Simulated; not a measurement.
All-electron atom: Np XC in [He] 2s2. Method: scalar-relativistic Kohn-Sham, PBE, spin-unpolarised, spherical densities, point nucleus; computed with a radial shooting solver on a logarithmic mesh with Libxc functionals.

Radial electron density D(r) = 4 pi r^2 rho(r):

r (bohr)  D(r) (e/bohr)
0.001029          23.88
0.001133          26.95
0.001237          30.06
0.001362          33.79
0.001499          37.89
0.001637          41.99
0.001802          46.83
0.001967          51.62
0.002165          57.21
0.002384          63.15
0.002603          68.88
0.002865          75.39
0.003129          81.52
0.003444          88.30
0.003791          95.04
0.00414           101.1
0.004557          107.3
0.004976          112.5
0.005477          117.5
0.006029          121.4
0.006584          123.9
0.007247          125.2
0.007914          124.9
0.008711          122.9
0.009589          118.9
0.01047           113.7
0.01153           106.3
0.01269           97.40
0.01385           88.30
0.01525           77.81
0.01665           68.21
0.01833           58.35
0.02018           49.75
0.02204           43.44
0.02426           38.60
0.02649           36.12
0.02916           35.40
0.03209           36.29
0.03505           37.93
0.03858           39.84
0.04212           41.00
0.04637           40.98
0.05104           39.22
0.05574           36.03
0.06135           31.10
0.067             25.74
0.07375           19.64
0.08118           13.94
0.08864           9.510
0.09758           5.777
0.1066            3.375
0.1173            1.706
0.1291           0.7738
0.141            0.3377
0.1552           0.1207
0.1695          0.04153
0.1865          0.01118

D(r) has 2 maxima, at r = 0.00748, 0.0442 bohr, and minima at 0.0289 bohr, inside which lie 2.09 electrons.

The run behind this took 0.03 s (wall time) on one thread (processor not recorded).
